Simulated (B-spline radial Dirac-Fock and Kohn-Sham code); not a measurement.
## Scattering functions of At⁴³⁺

System: the At⁴³⁺ ion, [Kr] 4d6.

These are calculated numbers from a radial finite-basis atomic code; the model is Dirac-Fock orbitals of the configuration average with a finite nucleus. f₀ is the Fourier transform of the spherical electron density, S the Waller-Hartree incoherent function, and s = sin θ/λ. The electron scattering factor follows from the Mott-Bethe formula f_e = 0.023934 Å⁻¹·(Z − f₀)/s².

```
s (Å⁻¹)      f₀       S  f_e (Å)
      0  42.000   0.000        –
   0.05  41.954   0.039  412.102
    0.1  41.818   0.156  103.352
   0.15  41.592   0.348   46.174
    0.2  41.280   0.613   26.160
   0.25  40.884   0.946   16.894
    0.3  40.409   1.342   11.858
   0.35  39.859   1.794    8.820
    0.4  39.240   2.296    6.845
   0.45  38.559   2.842    5.489
    0.5  37.821   3.423    4.517
    0.6  36.206   4.666    3.244
    0.7  34.453   5.974    2.469
    0.8  32.619   7.303    1.959
    0.9  30.760   8.621    1.603
      1  28.922   9.907    1.342
    1.1  27.148  11.148    1.144
    1.2  25.468  12.339    0.989
    1.4  22.471  14.571    0.764
    1.6  20.003  16.612    0.608
    1.8  18.030  18.470    0.495
      2  16.455  20.144    0.410
    2.5  13.536  23.577    0.274
      3  11.198  26.198    0.196
    3.5   9.152  28.328    0.148
      4   7.510  30.123    0.116
      5   5.546  32.944    0.076
      6   4.643  35.001    0.053
```

f₀ starts at the number of electrons, 42, and has fallen to half at s ≈ 1.52 Å⁻¹. The sum of ⟨r²⟩ over the electrons is 2.478 bohr². For an ion f_e diverges as s goes to zero, because of the net charge.
